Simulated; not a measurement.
Reactions of `[CH3][GeH]([NH2])[F]`.

Program: an electronic-structure code. Geometries: PBE0-D4/def2-TZVP. ΔE: electronic, gas phase. CCSD(T)/CBS adds triple-zeta CCSD(T) − MP2 to the extrapolated MP2 energy (def2 sets, frozen cores). This one scheme is used for every species. DFT in def2-TZVPP. For Br, Ge, Se outer-core shells are correlated without core-valence functions, which leaves a few kJ/mol of doubt a bond. Scalar relativity is left out up to krypton. One conformer a species, not always the lowest.

```
                                                                                    reaction  HF/CBS(def2) (kJ/mol)  PBE-D4 (kJ/mol)  CCSD(T)/CBS(def2) (kJ/mol)
                                                `[CH3][GeH]([NH2])[F]` → `[F][GeH]` + CH₃NH₂                    202              205                         226
                                  `[CH3][GeH]([NH2])[F]` + HBr → `[CH3][GeH]([F])[Br]` + NH₃                    -71              -71                         -66
                                 `[CH3][GeH]([NH2])[F]` + BH₃ → `[BH2][GeH]([CH3])[F]` + NH₃                     48               21                          33
                                        `[CH3][GeH]([NH2])[F]` + H₂ → `[NH2][GeH2][F]` + CH₄                    -48              -25                         -23
                           `[CH3][GeH]([NH2])[F]` + `CNCSC` → `C[S][GeH]([NH2])[F]` + `CCNC`                    -57              -47                         -47
                                `[CH3][GeH]([NH2])[F]` + `BN` → `B[NH][GeH]([CH3])[F]` + NH₃                      7                8                           4
                               `[CH3][GeH]([NH2])[F]` + BH₃ → `[BH2][GeH]([CH3])[NH2]` + H–F                    134               90                          96
`[CH3][GeH]([NH2])[F]` + `CC1(O)[SiH2][Se]1` → `[CH3][GeH]([NH2])[OH]` + `CC1(F)[SiH2][Se]1`                     54               52                          51
                               `[CH3][GeH]([NH2])[F]` + NH₃ → `[CH3][GeH]([NH2])[NH2]` + H–F                     91               76                          70
                            `[CH3][GeH]([NH2])[F]` + `C=O` → `[CH3][GeH]([NH2])[CH]=O` + H–F                    135               95                         102
```

Largest T1 diagnostic: 0.015, for `C=O`.

Wall times of runs on species here (2 to 14 atoms): PBE-D4/def2-TZVPP single point (24 runs), 0.1 to 6.5 s each on 2 to 4 threads; PBE0-D4/def2-TZVPP single point (24 runs), 0.05 to 8.6 s each on 2 to 4 threads; PBE0-D4/def2-TZVP vibrational analysis (17 runs), 0.15 s to 4.8 min each on 2 to 4 threads; PBE0-D4/def2-TZVP relaxation (24 runs), 0.15 s to 5.6 min each on 2 to 4 threads, plus one NVIDIA H100 GPU for one of the runs; CCSD(T)/def2-TZVPP single point (24 runs), 0.1 s to 7 min each on 2 to 4 threads, plus one NVIDIA H100 GPU for 2 of the runs. They ran on various AMD EPYC, Arm Neoverse and Intel Xeon processors (where recorded). Some hosts and some GPUs were shared, so the times are rough. The program was a development build.
